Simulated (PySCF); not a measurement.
CHOS, charge +1, singlet, at a GFN2-xTB geometry.

Here is a job for PySCF.
```python
from pyscf import gto, scf, dft

mol = gto.M(
    atom='''
O    -0.34180530    0.10102109   -1.68704513
C    -0.13121664    0.04098022   -0.58326032
S     0.27585043   -0.09473859    0.97470948
H    -0.89186473    0.46176743    1.40057134
''',
    basis='pcseg-1',
    charge=1,
    verbose=4,
)

mf = dft.RKS(mol)
mf.xc = 'wb97x_v'
mf.kernel()
mf.analyze()
```

Q: What does this run give for the HOMO energy, HOMO-LUMO gap, total energy, number of basis functions?

A: 
| Item | Value |
|---|---|
| HOMO energy | -18.59 eV |
| HOMO-LUMO gap | 11.77 eV |
| total energy | -511.635179 Ha |
| number of basis functions | 51 |
